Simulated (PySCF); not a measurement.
An unknown is described by computed data only.

Formula: C6H12F2O.

| Property | Result |
| --- | --- |
| 13C NMR | chemical shifts (computed TMS as zero) by class: 123.1 (1 C), 81.3 (1 C), 68.9 (1 C), 25.5 (1 C), 17.1 (1 C), 11.2 (1 C) ppm [GIAO PBE0/pcSseg-1] |
| Polarisability | 80.7 au [CAM-B3LYP/def2-SVPD] |
| 1H NMR | chemical shifts (computed TMS as zero) by class: 5.35 (1 H), 3.90 (1 H), 3.15 (1 H), 2.68 (1 H), 1.41 (1 H), 1.22 (3 H), 1.11 (1 H), 1.07 (3 H) ppm [GIAO PBE0/pcSseg-1] |
| NMR, other nuclei | isotropic shieldings of nuclei other than C and H, by class: 284 (1 O), 317 (1 F), 318 (1 F) ppm [GIAO PBE0/pcSseg-1] |
| Rotational structure | rotational constants A, B, C: 1.722, 1.234, 0.765 GHz [PBE0-D3(BJ)/def2-SVP] |
| Triplet | lowest triplet excitation (Tamm–Dancoff): 7.46 eV [TDA CAM-B3LYP/def2-SVPD] |
| XPS | C1s 290.7, C1s 290.8, C1s 290.8, C1s 292.1, C1s 292.3, C1s 295.4, O1s 538.4, F1s 693.1, F1s 693.1 eV [ΔSCF SCAN, pcX-2 on the ionised atom, pcseg-1 elsewhere, spin-free X2C] |
| UV, strongest line | among the 10 lowest singlet transitions: S2 at 7.99 eV (155 nm, f = 0.032) [TDDFT CAM-B3LYP/def2-SVPD] |

The electronic properties come from PySCF, for the isolated species, density fitting. Levels stand in brackets. The structure is a single PBE0-D3(BJ)/def2-SVP conformer in the gas phase; no vibrational or solvent corrections. Each NMR value is the plain mean over a class of atoms that symmetry, rotation or inversion makes alike.

Question: Give a SMILES that accounts for the data.

Answer: Numbering: `[CH3:1][CH2:2][O:3][C@H:4]([CH2:5][CH3:6])[CH:7]([F:8])[F:9]`. Its formula, C6H12F2O, gives 0 degrees of unsaturation, so no ring and no π bond. 6 carbons fall into 6 classes; from least to most shielded: CHF2 carbon [C7] (123.1 ppm), sp3 carbon bound to oxygen [C4] (81.3 ppm), sp3 carbon bound to oxygen [C2] (68.9 ppm), chain CH2 carbon [C5] (25.5 ppm), methyl carbon [C1] (17.1 ppm), methyl carbon [C6] (11.2 ppm). Hydrogen classes from least to most shielded: 1 H on a CHF2 carbon, C7 (5.35 ppm), 1 H on an sp3 carbon bound to oxygen, C2 (3.90 ppm), 1 H on an sp3 carbon bound to oxygen, C2 (3.15 ppm), 1 H on an sp3 carbon bound to oxygen, C4 (2.68 ppm), 1 H on a chain CH2 carbon, C5 (1.41 ppm), 3 H on a methyl carbon, C1 (1.22 ppm), 1 H on a chain CH2 carbon, C5 (1.11 ppm), 3 H on a methyl carbon, C6 (1.07 ppm, a mean of values up to 0.8 ppm apart in this geometry). The other shieldings belong to: 284 ppm, ether oxygen [O3]; 317 ppm, fluorine of a CF2 group [F8]; 318 ppm, fluorine of a CF2 group [F9]. The core levels belong to: C1s 290.7 eV, methyl carbon [C6]; C1s 290.8 eV, methyl carbon [C1]; C1s 290.8 eV, chain CH2 carbon [C5]; C1s 292.1 eV, sp3 carbon bound to oxygen [C2]; C1s 292.3 eV, sp3 carbon bound to oxygen [C4]; C1s 295.4 eV, CHF2 carbon [C7]; O1s 538.4 eV, ether oxygen [O3]; F1s 693.1 eV, fluorine of a CF2 group [F8]; F1s 693.1 eV, fluorine of a CF2 group [F9]. The optimised geometry has point group C1 and is an asymmetric top. Structure: `CCO[C@H](CC)C(F)F`. Computed isomers that give other values at the same levels: `CC(C)O[C@H](C)C(F)F` (13C chemical shifts (computed TMS as zero) by class: 120.7 (1 C), 75.9 (1 C), 74.0 (1 C), 25.3 (1 C), 23.1 (1 C), 17.1 (1 C) ppm); `C[C@H](CF)OC(C)(C)F` (13C chemical shifts (computed TMS as zero) by class: 113.6 (1 C), 86.6 (1 C), 66.7 (1 C), 29.1 (1 C), 23.1 (1 C), 19.5 (1 C) ppm); `CC(C)(F)OC(C)(C)F` (13C chemical shifts (computed TMS as zero) by class: 113.6 (2 C), 28.8 (4 C) ppm). The assignments are read from this structure; whether some other isomer fits the data as well wasn't checked. The mirror image fits equally.

The values belong to the conformer `[CH3:1][CH2:2][O:3][C@H:4]([CH2:5][CH3:6])[CH:7]([F:8])[F:9]`: C1–C2–O3–C4 179°, C2–O3–C4–C5 -145°, O3–C4–C5–C6 62°, O3–C4–C7–F8 -64°.

Run times: 7 timed runs behind this (inputs of 21 atoms) took 66 s to 6.1 min of wall time each (median 83 s), on one thread of Arm Neoverse N1. Of these: PBE0/pcSseg-1 NMR shielding (4 runs), 66 to 83 s each; PBE0-D3(BJ)/def2-SVP geometry optimisation, 5.6 min; TDDFT CAM-B3LYP/def2-SVPD, 6.1 min. Each time covers all that its run computed. The hosts were shared, so the times are rough.
